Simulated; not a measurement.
The numbers below are computed, except where a source is named.
The thorium ion Th46+, 44 electrons, occupied as [Ar] 3d10 4s2 4p5.75 4d8 5s0.25 (fractional occupations, a model configuration). Level of theory: scalar-relativistic Kohn-Sham, r2SCAN, spin-unpolarised, spherical densities, finite nucleus; meta-GGA in the generalised Kohn-Sham scheme; Fermi nuclear charge, rms radius 5.7848 fm (a radial shooting solver on a logarithmic mesh with Libxc functionals).

Local quantities along the radius. ELF = 1/(1 + alpha^2) is the electron localisation function; alpha = (tau - tau_W)/tau_unif compares the Pauli kinetic energy density with that of the uniform gas. tau is taken from the large components.

| r (bohr) | ELF | alpha |
|---|---|---|
| 0.0005558 | 1.000 | 0.01786 |
| 0.0007179 | 1.000 | 0.01909 |
| 0.00092 | 1.000 | 0.02073 |
| 0.001188 | 0.999 | 0.02307 |
| 0.001535 | 0.999 | 0.02640 |
| 0.001983 | 0.999 | 0.03125 |
| 0.002541 | 0.999 | 0.03831 |
| 0.003283 | 0.998 | 0.04974 |
| 0.00424 | 0.995 | 0.06882 |
| 0.005477 | 0.990 | 0.1028 |
| 0.007019 | 0.973 | 0.1653 |
| 0.009067 | 0.919 | 0.2959 |
| 0.01171 | 0.757 | 0.5661 |
| 0.01513 | 0.484 | 1.033 |
| 0.01939 | 0.338 | 1.400 |
| 0.02504 | 0.418 | 1.181 |
| 0.03235 | 0.637 | 0.7541 |
| 0.04179 | 0.744 | 0.5861 |
| 0.05355 | 0.646 | 0.7403 |
| 0.06917 | 0.393 | 1.244 |
| 0.08936 | 0.417 | 1.182 |
| 0.1154 | 0.684 | 0.6799 |
| 0.1479 | 0.716 | 0.6303 |
| 0.1911 | 0.318 | 1.463 |
| 0.2468 | 0.342 | 1.387 |
| 0.3188 | 0.762 | 0.5581 |
| 0.4086 | 0.730 | 0.6086 |
| 0.5278 | 0.301 | 1.525 |
| 0.6817 | 0.024 | 6.318 |
| 0.8806 | 0.003 | 17.32 |
| 1.128 | 0.001 | 34.93 |

On this mesh the ELF has minima near r = 0.019, 0.079, 0.22 bohr, which separate the shells, and maxima near 0.042 (0.74), 0.13 (0.74), 0.36 (0.79).

The run behind this took 0.08 s of wall time on one thread (processor not recorded).
